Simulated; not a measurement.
Reaction (ligand exchange at a Ge–C bond): `C/[C]([GeH3])=C\F` + `OB(O)O` → `OB(O)[O][GeH3]` + `C/C=C\F`

Calculated with an electronic-structure code (gas phase, PBE0-D4/def2-TZVP geometries, no zero-point term in ΔE). CCSD(T)/CBS adds triple-zeta CCSD(T) − MP2 to the extrapolated MP2 energy (def2 sets, frozen cores). This one scheme is used for every species. Double bonds are as drawn, so ΔE can hold a change between cis and trans. Functionals use def2-TZVPP. B3LYP here is the variant with VWN-RPA as its local correlation; programs differ in this. For Ge outer-core shells are correlated without core-valence functions, which leaves a few kJ/mol of doubt a bond. Scalar relativity is left out up to krypton. Each species was taken in one conformer, which may not be the lowest.

| level | ΔE (kcal/mol) | difference from CCSD(T)/CBS |
| --- | --- | --- |
| PBE-D4 | -7.1 | 1.1 |
| r2SCAN-D4 | -8.9 | -0.7 |
| PBE0-D4 | -7.6 | 0.6 |
| B3LYP-D4 | -9.8 | -1.6 |
| ωB97X-V | -9.7 | -1.5 |
| ωB97M-V | -9.1 | -0.9 |
| B2PLYP | -10.0 | -1.8 |
| PBE | -7.6 | 0.6 |
| r2SCAN | -9.0 | -0.8 |
| PBE0 | -8.0 | 0.2 |
| B3LYP | -10.5 | -2.3 |
| HF/def2-TZVPP | -14.0 | -5.8 |
| MP2/def2-TZVPP | -8.1 | 0.1 |
| SCS-MP2/def2-TZVPP | -9.7 | -1.5 |
| CCSD/def2-TZVPP | -9.5 | -1.3 |
| CCSD(T)/def2-TZVPP | -8.9 | -0.7 |
| HF/def2-QZVPP | -14.3 | -6.1 |
| MP2/def2-QZVPP | -7.8 | 0.4 |
| SCS-MP2/def2-QZVPP | -9.5 | -1.3 |
| HF/CBS(def2) | -14.4 | -6.2 |
| MP2/CBS(def2) | -7.4 | 0.8 |
| CCSD/CBS(def2) | -8.8 | -0.6 |
| CCSD(T)/CBS | -8.2 | 0 |

Largest T1 diagnostic among the species: 0.012.

The D4 term adds +0.7 kcal/mol with B3LYP and +0.4 kcal/mol with PBE0; it sums over pairs of atoms, weighted by their polarisabilities, and B3LYP, whose exchange is more repulsive, gets the larger term. In def2-TZVPP, CCSD(T) changes the Hartree–Fock value by +5.1 kcal/mol (the triples alone add +0.6 kcal/mol) and MP2 changes it by +5.9 kcal/mol.

CCSD(T)/CBS has its own doubt, a few kJ/mol and more with outer-core shells, so smaller differences from it don't rank the levels.

Wall times of runs on species here (7 to 12 atoms): PBE-D4/def2-TZVPP single point (4 runs), 1 to 3.1 s each on 2 to 4 threads; r2SCAN-D4/def2-TZVPP single point (4 runs), 1.6 to 6.5 s each on 2 to 4 threads; CCSD(T)/def2-QZVPP single point, 11 s on one NVIDIA H100 GPU, with 2 threads; CCSD(T)/def2-TZVPP single point (4 runs), 3.5 s to 6.5 min each on 2 to 4 threads, plus one NVIDIA H100 GPU for one of the runs. They ran on AMD EPYC 7R13 or Arm Neoverse V1 (where recorded). Some hosts and some GPUs were shared, so the times are rough. The program was a development build.
